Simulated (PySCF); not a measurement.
This PySCF input asks for the NMR shieldings of SMILES CCC(=O)N(C)CCC#N, C$_{7}$H$_{12}$N$_{2}$O; the geometry comes from GFN2-xTB.

```python
import basis_set_exchange as bse
import numpy as np
from pyscf import gto, dft
from pyscf.prop import nmr

atoms = """
C     3.228517    0.251271   -0.177512
C     1.845884    0.321428   -0.814631
C     0.759940    0.308754    0.246747
O     1.005431    0.196348    1.433230
N    -0.524534    0.443054   -0.179793
C    -0.979011    0.498097   -1.548595
C    -1.555165    0.462307    0.838706
C    -1.906505   -0.951100    1.341526
C    -2.519599   -1.749610    0.315887
N    -3.012573   -2.366330   -0.511990
H     3.999129    0.274170   -0.944322
H     3.329897   -0.663855    0.399452
H     3.375013    1.089963    0.497750
H     1.755201    1.235274   -1.406308
H     1.703769   -0.536993   -1.475950
H    -1.713183   -0.290880   -1.726452
H    -0.155694    0.361823   -2.240853
H    -1.449377    1.465245   -1.750470
H    -1.173442    1.031708    1.691140
H    -2.440395    0.957045    0.434165
H    -0.988263   -1.438918    1.679030
H    -2.595450   -0.879415    2.186724
"""
names = dict.fromkeys(["C", "O", "N", "H"], "pcSseg-1")
basis = {el: gto.basis.parse(bse.get_basis(n, elements=[el], fmt="nwchem")) for el, n in names.items()}
mol = gto.M(atom=atoms, basis=basis, charge=0, verbose=0)
mf = dft.RKS(mol, xc="PBE0")
mf.grids.level = 2
mf.grids.alignment = dft.numint.BLKSIZE   # the property module wants whole blocks of grid points
mf.conv_tol = 1e-9
mf.kernel()

calc = nmr.RKS(mf)   # GIAO
C = mf.mo_coeff
Co = C[:, mf.mo_occ > 0]
resp = mf.gen_response(singlet=True, hermi=2)
def vind(x):   # induced exchange potential for any number of trial vectors
    d = np.einsum("pi,xij,qj->xpq", C, 2 * x.reshape(-1, C.shape[1], Co.shape[1]), Co, optimize=True)
    return np.einsum("xpq,pi,qj->xij", resp(d - d.transpose(0, 2, 1)), C, Co, optimize=True).ravel()
mo1, _ = nmr.rhf.solve_mo1(calc, with_cphf=vind)
sigma = calc.kernel(mo1)
for i, s in enumerate(sigma):   # ppm
    w = np.linalg.eigvalsh((s + s.T) / 2)
    print("%2d %-2s iso %8.1f  s11 %8.1f  s22 %8.1f  s33 %8.1f" % (i, mol.atom_pure_symbol(i), w.mean(), *w))
```

Question: Give the expected output.

Answer: 
```
 0 C  iso    175.9  s11    169.8  s22    174.5  s33    183.3
 1 C  iso    157.1  s11    149.3  s22    150.5  s33    171.6
 2 C  iso     11.7  s11    -68.8  s22     15.3  s33     88.8
 3 O  iso    -83.2  s11   -412.0  s22   -190.8  s33    353.3
 4 N  iso    137.6  s11     22.3  s22    163.9  s33    226.7
 5 C  iso    149.4  s11    132.1  s22    134.2  s33    181.8
 6 C  iso    139.1  s11    117.5  s22    138.6  s33    161.2
 7 C  iso    171.1  s11    156.6  s22    175.4  s33    181.2
 8 C  iso     60.6  s11    -58.4  s22    -50.3  s33    290.6
 9 N  iso    -31.5  s11   -205.7  s22   -191.1  s33    302.3
10 H  iso     30.8  s11     25.9  s22     28.3  s33     38.0
11 H  iso     30.3  s11     25.8  s22     28.6  s33     36.4
12 H  iso     30.4  s11     26.0  s22     28.5  s33     36.8
13 H  iso     29.5  s11     23.8  s22     31.3  s33     33.3
14 H  iso     29.4  s11     24.1  s22     30.9  s33     33.2
15 H  iso     27.7  s11     21.5  s22     28.5  s33     33.2
16 H  iso     28.4  s11     23.4  s22     29.5  s33     32.1
17 H  iso     28.8  s11     24.9  s22     26.1  s33     35.5
18 H  iso     27.3  s11     23.2  s22     26.6  s33     32.1
19 H  iso     29.0  s11     24.4  s22     28.8  s33     33.7
20 H  iso     28.7  s11     23.8  s22     29.2  s33     33.2
21 H  iso     29.7  s11     24.2  s22     28.0  s33     37.0
```

These numbers come from an equivalent density-fitted implementation of the same equations, which agrees with the script to about 0.01 ppm for H and up to a few tenths of a ppm for heavy atoms, so last digits may differ.

Question: Turn these shieldings into chemical shifts. δ = σ(ref) − σ, references computed at the same level: TMS for 13C (σref 186.93), 1H (σref 31.72); 17O (σref 336.08) vs H2O; 15N (σref 267.73) against NH3.

Answer: Averaging equivalent atoms: C 2: 175.2; C 8: 126.3; C 6: 47.8; C 5: 37.6; C 1: 29.8; C 7: 15.8; C 0: 11.1; O 3: 419.2; N 9: 299.2; N 4: 130.1; H 18/19: 3.57; H 15/16/17: 3.42; H 20/21: 2.50; H 13/14: 2.27; H 10/11/12: 1.23 ppm. Unscaled 17O shifts of doubly bonded oxygen tend to come out too high, by tens of ppm or more. Experimental scales use liquid or dissolved standards, which lie at an offset from isolated NH3 (liquid NH3: subtract about 20 ppm) and H2O (liquid H2O: subtract about 36 ppm). Unscaled 15N shifts of sp2 nitrogen come out 20 to 40 ppm too high even then.

Size and cost of the density-fitted run: 230 basis functions, 87 s wall time on 1 thread of an x86-64 server CPU, shared host.
